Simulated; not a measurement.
All-electron atom: the nickel ion Ni4+ in [Ar] 3d6. Method: scalar-relativistic Kohn-Sham, PBE, spin-polarised, spherical densities, finite nucleus; open shells are filled with parallel spins first; Fermi nuclear charge, rms radius 3.7757 fm; computed with a radial shooting solver on a logarithmic mesh with Libxc functionals.

Unscreened Slater integrals over Kohn-Sham orbitals (cm^-1). They are taken over the spin-up orbitals.

integral,value
"F0(3d,3d)",241980
"F2(3d,3d)",114790
"F4(3d,3d)",71992
"F0(3d,3p)",250820
"F2(3d,3p)",120450
"G1(3d,3p)",147900
"G3(3d,3p)",90795
"F0(3d,3s)",255130
"G2(3d,3s)",113180
"F0(3p,3p)",262310
"F2(3p,3p)",131670
"F0(3p,3s)",266800
"G1(3p,3s)",176950
"F0(3s,3s)",271710

Derived for the open shells (J is the average intra-shell exchange parameter used in DFT+U). 3d: Racah B = F2/49 - 5 F4/441 = 1526 cm^-1, C = 35 F4/441 = 5714 cm^-1, C/B = 3.74, F4/F2 = 0.627, J = (F2 + F4)/14 = 13340 cm^-1.

Time and hardware: the calculation behind this needed 0.19 s (wall time) on one thread (processor not recorded).
